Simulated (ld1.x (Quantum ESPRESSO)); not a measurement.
What one change does to a pseudopotential (Np, PAW)

neptunium (Np), PAW, made with ld1.x (Quantum ESPRESSO) 7.5 (PBEsol, scalar-relativistic). Core [Xe] 4f14 5d10, reference 5f4 6s2 6p6 6d1 7s2 7p0. Waves: 6s (bound): rcut 1.85, rcutus 2.55 bohr; 7s (bound): rcut 1.85, rcutus 2.55 bohr; 6p (bound): rcut 2.30, rcutus 2.50 bohr; 7p (bound, empty): rcut 2.30, rcutus 2.50 bohr; 6d (bound): rcut 2.55, rcutus 3.40 bohr; 6d channel at 0.3 Ry: rcut 2.55, rcutus 3.40 bohr; 5f (bound): rcut 1.65, rcutus 1.85 bohr; 5f channel at 2.35 Ry: rcut 1.65, rcutus 1.85 bohr. Local part: all-electron potential smoothed inside 2.00 bohr (lloc = -1). Core correction: Bessel-smoothed model core, default radius (core density twice the valence density). Augmentation charge: BESSEL, radius 1.80 bohr.

Change: waves 6p (bound): rcut 2.30, rcutus 3.06 bohr; 7p (bound): rcut 2.30, rcutus 3.06 bohr.

Cutoffs: the cutoffs (Ry, on a coarse ladder) from which the occupation-weighted sum of valence levels, in a spherical-Bessel basis at the reference potential, stays within 10 and 1 mRy of its value at 400 Ry; they do not see the model core or the augmentation charge, which bear on the density cutoff. Errors are all-electron minus pseudo energies relative to the spin-unpolarised reference configuration.

What does the change do?

Both files keep a bound ghost (d); the number of tests with a reliable result goes from 7 to 3 (the test run of the changed file stopped, so its transferability is not established); of the 3 tests that both files solve, the error grows in 1 and shrinks in 0 by more than 15 % and 0.3 meV (median size 3.0 → 3.2 meV); the range in which the p phases agree narrows (upper end 3.9 → 0.4).

```tsv
quantity	base	changed
cutoffs, loose and tight	40 Ry, 70 Ry	not determined
bound ghosts	d	d (p not tested, overlap not positive)
tests with a reliable result	7 of 7	3 of 7 (the test run stopped)
error for 5f4 6s2 6p6 6d1 7s1 7p0, meV [ΔE 6.86 eV]	-1.1	-0.9
error for 5f4 6s2 6p6 6d1 7s0 7p0, meV [ΔE 19.09 eV]	+3.0	+3.2
error for 5f4 6s2 6p6 6d0 7s0 7p0, meV [ΔE 37.41 eV]	-7.1	+11
s: phases at 3.71 bohr within 0.05 rad from the reference energy up to (Ry; the scan ends near 5)	2.6	2.6
p: phases at 3.71 bohr within 0.05 rad from the reference energy up to (Ry; the scan ends near 5)	3.9	0.4
d: phases at 3.71 bohr within 0.05 rad from the reference energy up to (Ry; the scan ends near 5)	to the end of the scan	to the end of the scan
f: phases at 3.71 bohr within 0.05 rad from the reference energy up to (Ry; the scan ends near 5)	to the end of the scan	to the end of the scan
lowest overlap eigenvalue by channel	s 0.06, p 0.06, d 0.59, f 0.19	s 0.06, p -0.20, d 0.59, f 0.19
```

Changed file: the overlap operator is not positive definite in a basis up to 400 Ry (lowest eigenvalue p -0.20), so the file is unfit for use: the generalised eigenproblem breaks down once the basis is large enough, and its test numbers describe a broken file. A true bound ghost makes a file unfit for plane-wave use even where its test errors are small: the radial tests pick states by their node count and pass the ghost by.

The phases are scanned on a grid, which can step over a narrow ghost, so a range of agreement may be shorter than given.

Of two timed runs behind this, the shorter took 2.6 s of wall time and the longer 3 s, on one thread (processor not recorded).
